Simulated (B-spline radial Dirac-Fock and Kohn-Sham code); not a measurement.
**Photoabsorption cross section of Ac⁷⁺ by shell**

System: the Ac⁷⁺ ion in the configuration [Xe] 4f14 5d10 6s2 6p2.

Input of the calculation (task.json; shells as n, l, electrons):

```json
{"items": [{
  "Z": 89,
  "q": 7,
  "cfg": [[1, 0, 2], [2, 0, 2], [2, 1, 6], [3, 0, 2], [3, 1, 6], [3, 2, 10], [4, 0, 2], [4, 1, 6], [4, 2, 10], [4, 3, 14], [5, 0, 2], [5, 1, 6], [5, 2, 10], [6, 0, 2], [6, 1, 2]],
  "A": 227,
  "rrms": 5.6697,
  "do": ["binding", "quiet", "photo"],
  "hv": [40.81, 104.0, 146.0, 510.0, 562.0, 1460.0, 2984.4, 4000, 5414.7, 6000, 6060.0, 30000, 49500.0, 82900.0, 100000, 150000]
}]}
```

Launch: `python xray_run.py task.json out`

Model: the independent-particle Dirac-Slater model, thresholds from Dirac-Fock. Program: a radial B-spline solver.

Computed thresholds (eV): K 106844.0, L1 19943.7, L2 19173.5, L3 15961.6, M1 5100.2, M2 4753.5, M3 4013.3, M4 3462.5, M5 3312.0, N1 1366.3, N2 1211.3, N3 1020.1, N4 771.0, N5 735.6, N6 406.8, N7 398.2, O1 367.3, O2 306.5, O3 263.8, O4 171.7, O5 165.4, P1 118.0, P2 100.7, P3 91.61.

```tsv
photon energy (eV)	total (b)	K (%)	L (%)	M (%)	N (%)	O (%)	P (%)
104	203300	–	–	–	–	–	100.0
146	141400	–	–	–	–	–	100.0
510	4.640e+06	–	–	–	90.9	8.6	0.5
562	4.401e+06	–	–	–	91.1	8.4	0.5
1460	1.230e+06	–	–	–	89.9	9.7	0.4
2984.4	263900	–	–	–	86.6	12.8	0.6
4000	455500	–	–	70.4	25.2	4.1	0.2
5414.7	280400	–	–	76.7	19.6	3.5	0.2
6000	218100	–	–	76.7	19.5	3.6	0.2
6060	212800	–	–	76.7	19.5	3.6	0.2
30000	13720	–	75.0	18.9	4.9	1.1	0.1
49500	3649	–	75.4	18.5	4.8	1.1	0.1
82900	907.1	–	75.6	18.3	4.8	1.1	0.2
100000	544.7	–	75.7	18.2	4.8	1.1	0.2
150000	828.8	78.2	16.5	4.0	1.0	0.2	0.0
```
